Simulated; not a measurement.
CF3O2S, doublet (typed; the unrestricted solution is spin-contaminated), at a GFN2-xTB geometry. Base run: the program with HF/STO-3G.

The program was given this input:
Input:
```yaml
crystal:
  periodic: [false, false, false]
  atoms:
    - {symbol: O, position_ang: [1.36758155, -1.42971649, 0.04512184]}
    - {symbol: S, position_ang: [1.11087261, -0.06550588, -0.33570225]}
    - {symbol: O, position_ang: [1.64565921, 0.98151974, 0.49480224]}
    - {symbol: C, position_ang: [-0.92708388, 0.11038233, -0.01858333]}
    - {symbol: F, position_ang: [-1.17059469, -0.09972883, 1.25864059]}
    - {symbol: F, position_ang: [-1.31047891, 1.32712247, -0.36763597]}
    - {symbol: F, position_ang: [-1.55419135, -0.78612986, -0.76174425]}
basis:
  gaussian:
    orbitals: STO-3G
hamiltonian:
  xc: hf
magnetization: {spin_polarized: true, initial_magnetization: 1}
```

The base run was repeated with changes; each row names its change, and settings that it needs were set with it.

```
change                                                           ΔE vs base (eV)  <S^2>
---------------------------------------------------------------  ---------------  -----
base                                                                        0.00  1.204
charge = 1; multiplicity = 3                                                4.42  2.037
charge = 0; multiplicity = 6                                               10.81  8.780
charge = 2; multiplicity = 2; reference = restricted open-shell                …  0.750
reference = restricted open-shell                                           0.29  0.750
charge = 0; multiplicity = 4                                                1.68  3.756
charge = 1; multiplicity = 3; reference = restricted open-shell             4.55  2.000
charge = 1; multiplicity = 1                                                   …  0.000
charge = 0; multiplicity = 4; reference = restricted open-shell             1.75  3.750
charge = 2; multiplicity = 2                                               20.12  1.596
charge = -1; multiplicity = 1                                                  …  0.000
charge = 0; multiplicity = 6; reference = restricted open-shell            11.09  8.750
```

**Question.** Complete the blanks.

**Answer.** 
- charge = 2; multiplicity = 2; reference = restricted open-shell, ΔE vs base (eV): 21.59
- charge = 1; multiplicity = 1, ΔE vs base (eV): 7.77
- charge = -1; multiplicity = 1, ΔE vs base (eV): 3.73

All states are at the same geometry, so the differences are vertical. Another spin state of an ion may lie lower. Anions depend strongly on diffuse functions, and one that lies above the neutral species isn't bound at this level. A row whose <S^2> is well above S(S+1) is a mixture of spin states.
